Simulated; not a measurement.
Reactions of `C=C=C[O][InH][CH3]`.

Program: an electronic-structure code. Geometries: PBE0-D4/def2-TZVP. ΔE: electronic, gas phase. CCSD(T)/CBS is the MP2 limit (def2-TZVPP, def2-QZVPP) plus CCSD(T) − MP2 in def2-TZVPP, frozen cores. This one scheme is used for every species, atoms too. DFT in def2-TZVPP. No spin–orbit coupling; open shells (•) take unrestricted orbitals. Spin–orbit coupling would lower the free atoms: a little for C, O; strongly for In. def2 core potentials past Kr. For Br, In outer-core shells are correlated without core-valence functions, so the limit isn't a true one: a few kJ/mol of doubt a bond, and 10 to 20 or more in all where bonds break to atoms. Scalar relativity is left out up to krypton. One conformer a species, not always the lowest.

```tsv
reaction	CCSD(T)/CBS(def2) (kJ/mol)
`C=C=C[O][InH][CH3]` + CH₃OH → `C[O][InH][CH3]` + `C=C=CO`	?
`C=C=C[O][InH][CH3]` + PH₃ → `[CH3][InH][PH2]` + `C=C=CO`	?
`C=C=C[O][InH][CH3]` + `CCO` → `CC[O][InH][CH3]` + `C=C=CO`	25
`C=C=C[O][InH][CH3]` → 4 C• + 7 H• + In• + O•	4943
`C=C=C[O][InH][CH3]` + HCl → `[CH3][InH][Cl]` + `C=C=CO`	-67
`C=C=C[O][InH][CH3]` + `O[SiH3]` → `[CH3][InH][O][SiH3]` + `C=C=CO`	0
`C=C=C[O][InH][CH3]` + HBr → `[CH3][InH][Br]` + `C=C=CO`	-86
```

(1) Fill in the missing values. (Best estimate.)

Largest T1 diagnostic: 0.015, for `C[O][InH][CH3]`.

## Answers

(1) The calculation gave: `C=C=C[O][InH][CH3]` + CH₃OH → `C[O][InH][CH3]` + `C=C=CO`: +29.4 kJ/mol; `C=C=C[O][InH][CH3]` + PH₃ → `[CH3][InH][PH2]` + `C=C=CO`: +14.8 kJ/mol.

Wall times of runs on species here (2 to 14 atoms): PBE0-D4/def2-TZVPP single point (14 runs), 0.2 to 8.1 s each on 2 to 4 threads, plus one NVIDIA H100 GPU for 2 of the runs; PBE0-D4/def2-TZVP vibrational analysis (14 runs), 1.5 s to 2.2 min each on 2 to 4 threads, plus one NVIDIA H100 GPU for 3 of the runs. They ran on various AMD EPYC and Arm Neoverse processors (where recorded). Some hosts and some GPUs were shared, so the times are rough. The program was a development build.
